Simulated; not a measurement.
Q: Numerical settings for the radon ion Rn31+, [Kr] 4d10 4f9. Calculated with a radial shooting solver on a logarithmic mesh with Libxc functionals: scalar-relativistic Kohn-Sham, PBE, spin-polarised, spherical densities, finite nucleus; open shells are filled with parallel spins first (spin-orbit coupling, left out, can overturn this in heavy ions); Fermi nuclear charge, rms radius 5.6915 fm. The defaults (mesh step 0.008 in ln r, mesh end at 40 bohr or more with all orbitals vanishing there, Anderson mixing 0.5 over 9 steps, residual threshold near 1e-9 with the energy settled to 1e-9 hartree or 1e-11 of itself, here a cap of 84 iterations) give E = -23071.865 hartree and 4f at -1154.8 eV in 14 iterations. Times are rough (one thread of a shared host). One setting is changed at a time: mesh step in ln r 0.05; mesh step in ln r 0.02; mesh step in ln r 0.003; mesh end (bohr) 8; mesh end (bohr) 5; residual threshold 0.01; residual threshold 1e-05; mixing 0.05; linear mixing, mixing 0.8; linear mixing, mixing 0.05; mixing history 20; iteration cap 8. Which runs fail to converge, and which converge to a wrong energy?

A: Not converged within the cap: linear mixing, mixing 0.05; iteration cap 8. No run marked as converged misses the energy by more than 1 mhartree.

Timing: 13 timed runs behind this (2 unconverged or failed) lasted 0.04 to 2.8 s of wall time each (median 0.19 s), on one thread of Arm Neoverse V2. The machines were shared, so the times are rough.
